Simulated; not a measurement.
Results of a calculation; reference values are marked as such.
Q: Rn51+, configuration [Ar] 3d10 4s2 4p5. Level of theory: Dirac Kohn-Sham, PBE, spin-unpolarised, spherical densities, point nucleus; open shells fill j = l - 1/2 first (a radial shooting solver on a logarithmic mesh with Libxc functionals). Some entries of the table are withheld. Estimate them.

orbital  occ.  eigenvalue (eV)  r(max) (bohr)
1s1/2       2        -101192.4       0.009113
2s1/2       2        -20633.59        0.05359
2p1/2       2        -19957.22            (1)
2p3/2       4        -17200.11            (2)
3s1/2       2        -7001.782         0.1499
3p1/2       2        -6704.659         0.1392
3p3/2       4        -6058.844         0.1551
3d3/2       4        -5592.892         0.1197
3d5/2       6        -5456.038         0.1239
4s1/2       2        -3328.734         0.3176
4p1/2       2        -3198.206         0.3120
4p3/2       3        -2983.004         0.3369
4d3/2       0        -2783.066            (3)
4d5/2       0        -2737.366            (4)
5s1/2       0        -1939.633            (5)

A: 
(1) 2p1/2 r(max) (bohr): 0.03887
(2) 2p3/2 r(max) (bohr): 0.04704
(3) 4d3/2 r(max) (bohr): 0.3188
(4) 4d5/2 r(max) (bohr): 0.3255
(5) 5s1/2 r(max) (bohr): 0.5626

Time and hardware: the calculation behind this took 0.14 s (wall time) on one thread (processor not recorded).
